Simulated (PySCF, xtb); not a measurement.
C2H7FSi3, SMILES C([SiH2]F)#C[SiH2][SiH3].

xtb with GFN2-xTB at its own geometry gives an orbital gap of 3.62 eV and a dipole moment of 1.85 D.

The structure is a stationary point at PBE-D3(BJ)/def2-SVP. The structure was generated by enumeration, and PubChem lists no compound with its InChIKey, so it may never have been made.

### Question
What does CAM-B3LYP/def2-TZVP in PySCF give? (Estimate from the structure and the level; the computed values follow.)

### Answer
gap 8.99 eV (levels -9.32 and -0.33 eV), dipole 1.60 D.
